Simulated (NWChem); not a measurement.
# CHClFNOSi; SMILES N1=CO[Si@@]1(Cl)F

```xyz
7

F      1.8600    -0.1513     0.0074
Si     0.2827     0.0464     0.0551
Cl    -0.5955    -1.7848     0.0371
N     -0.3662     1.3036     1.1116
C     -0.6734     1.8578    -0.0082
O     -0.3015     1.1356    -1.1428
H     -1.1841     2.8043    -0.1855
```
Atoms are numbered in this order, from 1.

Level: B3LYP/6-31G* (spherical d) (NWChem), optimised geometry, unscaled harmonic frequencies. 

Task: List the harmonic frequencies with IR intensities, and the thermochemistry.

Result: 
| frequency (cm⁻¹) | IR intensity (km/mol) |
|---|---|
| 169 | 0.6 |
| 189 | 0.4 |
| 250 | 8.4 |
| 293 | 9.7 |
| 442 | 5.1 |
| 512 | 53.1 |
| 619 | 32.4 |
| 736 | 276.2 |
| 936 | 63.8 |
| 981 | 8.8 |
| 1005 | 204.6 |
| 1083 | 144.9 |
| 1290 | 3.3 |
| 1589 | 142.2 |
| 3201 | 9.5 |

```
Property                                                                            Value
-----------------------------------------------------------------------  ----------------
zero-point energy                                                           19.0 kcal/mol
thermal correction to the enthalpy at 298.15 K (with zero-point energy)     23.3 kcal/mol
heat capacity Cv                                                         19.2 cal/(mol K)
entropy at 298.15 K and 1 atm (symmetry number 1)                        78.3 cal/(mol K)
dipole moment                                                                      1.07 D
```

Rigid rotor and harmonic oscillator.
